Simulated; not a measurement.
Input (CCSD(T)/def2-TZVPPD):
A basis named .json is the Basis Set Exchange file of that set.

Input:
```yaml
crystal:
  periodic: [false, false, false]
  atoms:
    - {symbol: B, position_ang: [-0.00000000, -0.00000000, -1.53551455]}
    - {symbol: Br, position_ang: [0.00000000, 0.00000000, 0.21935922]}
basis:
  gaussian:
    orbitals: def2-TZVPPD.json
magnetization: {spin_polarized: false}
correlation: {method: ccsd_t, electrons: outside_noble_gas}
```

End of the output:

```
15 core orbitals not correlated
reference -70668.90939105 eV, -2597.0345190140 hartree; 5, 5 occupied and 74, 74 virtual orbitals, 594 factors
second order -6.36567566 eV of doubles, -0.00000000 eV of singles
coupled cluster: 0.17 GiB planned
cycle   1  -6.79878566 eV  change   -4.3e-1 eV  update   7.9e-2
cycle   2  -7.03724039 eV  change   -2.4e-1 eV  update   3.1e-2
cycle   3  -7.11191823 eV  change   -7.5e-2 eV  update   1.7e-2
cycle   4  -7.10584454 eV  change    6.1e-3 eV  update   4.7e-3
cycle   5  -7.10641043 eV  change   -5.7e-4 eV  update   1.3e-3
cycle   6  -7.10673012 eV  change   -3.2e-4 eV  update   4.5e-4
cycle   7  -7.10674213 eV  change   -1.2e-5 eV  update   1.1e-4
cycle   8  -7.10679340 eV  change   -5.1e-5 eV  update   3.5e-5
cycle   9  -7.10679210 eV  change    1.3e-6 eV  update   1.0e-5
perturbative correction -0.34154324 eV, -0.0125514827 hartree
Total energy: -70676.35772640 eV, -2597.3082402893 hartree
```

This state (charge 0, singlet) is run at the relaxed geometry of the species with charge 1 and multiplicity 2.
